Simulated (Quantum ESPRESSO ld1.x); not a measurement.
Question: These are the eigenvalues of the occupied orbitals of an atom or ion with whole-number occupations (eV). All-electron calculation, scalar-relativistic Kohn-Sham, LDA (Slater exchange, Perdew-Wang correlation), spin-polarised, spherical densities, point nucleus. Program: ld1.x of Quantum ESPRESSO 7.5.

| orbital | eigenvalue |
|---|---|
| 1s up | -101637 |
| 1s down | -101634 |
| 2s up | -20970.1 |
| 2s down | -20968.3 |
| 2p up | -18245.7 |
| 2p down | -18243.3 |
| 3s up | -7276.00 |
| 3s down | -7273.28 |
| 3p up | -6499.24 |
| 3p down | -6496.22 |
| 3d up | -5787.11 |
| 3d down | -5784.40 |
| 4s up | -3550.87 |
| 4s down | -3538.79 |
| 4p up | -3257.53 |

Which element is it, and in what charge state? The configuration may be excited. Open shells, if any, are filled with parallel spins first.

Answer: Z = 86, radon, charge +54: Rn54+ in [Ar] 3d10 4s2 4p2. The list shows which subshells hold electrons but not how many an open one holds; the 1s level, -3735.1 hartree, gives Z - s = 86.4 by -(Z - s)^2/2, which with screening and relativity narrows Z to a few neighbours, and the depths of the outer levels then fix element, charge and occupations together.

Timing: the run behind this took 0.81 s of wall time on one thread (processor not recorded).
